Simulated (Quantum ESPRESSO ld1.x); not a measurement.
Species: the francium ion Fr68+. Configuration: [Ar] 3d1. Calculated with ld1.x of Quantum ESPRESSO 7.5: non-relativistic Kohn-Sham, LDA (Slater exchange, VWN5 correlation), spin-unpolarised, spherical densities, point nucleus; relativity is left out, which matters for an element this heavy.

Unscreened Slater integrals over Kohn-Sham orbitals (cm^-1). Empty in this configuration: 4p, 4s.

integral,value
"F0(4p,4p)",639970
"F2(4p,4p)",329680
"F0(4p,4s)",630950
"G1(4p,4s)",415600
"F0(4p,3d)",808450
"F2(4p,3d)",241950
"G1(4p,3d)",76866
"G3(4p,3d)",78951
"F0(4p,3p)",785500
"F2(4p,3p)",265220
"G0(4p,3p)",71107
"G2(4p,3p)",85902
"F0(4p,3s)",773300
"G1(4p,3s)",69589
"F0(4s,4s)",623060
"F0(4s,3d)",786850
"G2(4s,3d)",71403
"F0(4s,3p)",765620
"G1(4s,3p)",81839
"F0(4s,3s)",755620
"G0(4s,3s)",61784
"F0(3d,3d)",1435900
"F2(3d,3d)",749660
"F4(3d,3d)",486780
"F0(3d,3p)",1301400
"F2(3d,3p)",618870
"G1(3d,3p)",621810
"G3(3d,3p)",426800
"F0(3d,3s)",1252100
"G2(3d,3s)",434450
"F0(3p,3p)",1224200
"F2(3p,3p)",615970
"F0(3p,3s)",1183500
"G1(3p,3s)",748160
"F0(3s,3s)",1151000

Derived for the open shells (J is the average intra-shell exchange parameter used in DFT+U). 3d: Racah B = F2/49 - 5 F4/441 = 9780 cm^-1, C = 35 F4/441 = 38630 cm^-1, C/B = 3.95, F4/F2 = 0.649, J = (F2 + F4)/14 = 88320 cm^-1.

Timing: the run behind this took 0.79 s of wall time on one thread (processor not recorded).
